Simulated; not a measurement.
Pd27+, 19 electrons, occupied as [Ar] 3d1 (the NIST ground configuration).

Method: scalar-relativistic Kohn-Sham, SCAN, spin-polarised, spherical densities, finite nucleus; open shells are filled with parallel spins first (spin-orbit coupling, left out, can overturn this in heavy ions); meta-GGA in the generalised Kohn-Sham scheme; Fermi nuclear charge, rms radius 4.5318 fm; computed with a radial shooting solver on a logarithmic mesh with Libxc functionals.

Energy parts (eV):
| part | energy |
|---|---|
| total | -124126.847 |
| kinetic | 129254.775 |
| electron-nucleus | -274721.952 |
| Hartree | 24144.533 |
| exchange-correlation | -2804.204 |

Orbitals (lengths in bohr, moments of r in powers of bohr; r(90%) holds 90 % of the orbital's charge):
orbital  occ.  eigenvalue (eV)  r(90%)
1s up       1        -25460.68  0.0571
1s down     1        -25460.60  0.0571
2s up       1        -4777.014   0.211
2s down     1        -4772.411   0.211
2p up       3        -4414.124   0.194
2p down     3        -4410.742   0.194
3s up       1        -1680.609   0.503
3s down     1        -1675.830   0.504
3p up       3        -1561.244   0.502
3p down     3        -1556.195   0.502
3d up       1        -1398.101   0.465

The highest occupied level is 3d up at -1398.1 eV. Spin moment in Bohr magnetons: 1.

Empty levels of this run are not shown, since the potential may be unsettled where no density lies.

The run behind this took 0.13 s of wall time on one thread (processor not recorded).
